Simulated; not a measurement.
Species: Hs+. Configuration: [Rn] 5f14 6d6 7s1 (not the ground configuration). Method: scalar-relativistic Kohn-Sham, LDA (Slater exchange, Perdew-Wang correlation), spin-polarised, spherical densities, finite nucleus; open shells are filled with parallel spins first (spin-orbit coupling, left out, can overturn this in heavy ions); Fermi nuclear charge, rms radius 5.97 fm (estimated from 0.836 A^(1/3) + 0.57 fm); computed with a radial shooting solver on a logarithmic mesh with Libxc functionals.

X-ray form factor f0, the Fourier transform of the density (f0(0) = 107):

| sin(theta)/lambda (1/angstrom) | f0 (electrons) |
|---|---|
| 0.05 | 105.753 |
| 0.1 | 102.389 |
| 0.15 | 97.754 |
| 0.2 | 92.644 |
| 0.25 | 87.542 |
| 0.3 | 82.664 |
| 0.4 | 73.825 |
| 0.5 | 66.247 |
| 0.6 | 59.839 |
| 0.8 | 49.877 |
| 1 | 42.676 |
| 1.25 | 36.139 |
| 1.5 | 31.145 |
| 2 | 23.309 |

The calculation behind this needed 0.46 s of wall time on one thread (processor not recorded).
